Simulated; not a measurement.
Reactions of `[CH3][Al]([C]#N)[C]#N`.

Gas-phase electronic energies from the program, PBE0-D4/def2-TZVP geometries. CCSD(T)/CBS adds triple-zeta CCSD(T) − MP2 to the extrapolated MP2 energy (def2 sets, frozen cores). This one scheme is used for every species. Double bonds are as drawn, so ΔE can hold a change between cis and trans. Functionals use def2-TZVPP. Elements past krypton have def2 core potentials. For Sn outer-core shells are correlated without core-valence functions, which leaves a few kJ/mol of doubt a bond. Each species was taken in one conformer, which may not be the lowest.

```json
{"reaction": "`[CH3][Al]([C]#N)[C]#N` + `OC(F)(F)[SiH3]` → `[CH3][Al]([F])[C]#N` + `N#CC(O)(F)[SiH3]`", "CCSD/CBS(def2) (kcal/mol)": "-27.5", "ωB97M-V (kcal/mol)": "-25.7", "PBE-D4 (kcal/mol)": "-26.8", "MP2/CBS(def2) (kcal/mol)": "-29.6", "CCSD(T)/CBS(def2) (kcal/mol)": "-27.6"}
{"reaction": "`[CH3][Al]([C]#N)[C]#N` + `[F][SnH3]` → `[CH3][AlH][C]#N` + `N#[C][SnH2][F]`", "CCSD/CBS(def2) (kcal/mol)": "10.9", "ωB97M-V (kcal/mol)": "11.5", "PBE-D4 (kcal/mol)": "11.7", "MP2/CBS(def2) (kcal/mol)": "10.9", "CCSD(T)/CBS(def2) (kcal/mol)": "10.8"}
{"reaction": "`[CH3][Al]([C]#N)[C]#N` + `OBO` → `N#COBO` + `[CH3][AlH][C]#N`", "CCSD/CBS(def2) (kcal/mol)": "41.2", "ωB97M-V (kcal/mol)": "39.0", "PBE-D4 (kcal/mol)": "35.2", "MP2/CBS(def2) (kcal/mol)": "42.6", "CCSD(T)/CBS(def2) (kcal/mol)": "41.2"}
{"reaction": "`[CH3][Al]([C]#N)[C]#N` + `[CH3][SnH3]` → `[CH3][SnH2][C]#N` + `[CH3][AlH][C]#N`", "CCSD/CBS(def2) (kcal/mol)": "6.9", "ωB97M-V (kcal/mol)": "7.6", "PBE-D4 (kcal/mol)": "8.1", "MP2/CBS(def2) (kcal/mol)": "6.8", "CCSD(T)/CBS(def2) (kcal/mol)": "6.9"}
{"reaction": "`[CH3][Al]([C]#N)[C]#N` + `C/C=C/C#N` → `[CH3][Al]([CH3])[C]#N` + `N#C/C=C/C#N`", "CCSD/CBS(def2) (kcal/mol)": "13.6", "ωB97M-V (kcal/mol)": "12.4", "PBE-D4 (kcal/mol)": "8.5", "MP2/CBS(def2) (kcal/mol)": "12.2", "CCSD(T)/CBS(def2) (kcal/mol)": "12.9"}
```

Largest T1 diagnostic: 0.015, for `N#COBO`.

Wall times of runs on species here (5 to 11 atoms): PBE-D4/def2-TZVPP single point (14 runs), 0.9 to 6.5 s each; B97M-V/def2-TZVPP single point (12 runs), 2.5 to 22 s each; PBE0-D4/def2-TZVP relaxation (14 runs), 4.6 to 65 s each; PBE0-D4/def2-TZVP vibrational analysis (12 runs), 22 s to 5.1 min each. They ran on 2 to 4 threads of various AMD EPYC, Arm Neoverse and Intel Xeon processors (where recorded). Some hosts were shared, and the program was a development build.
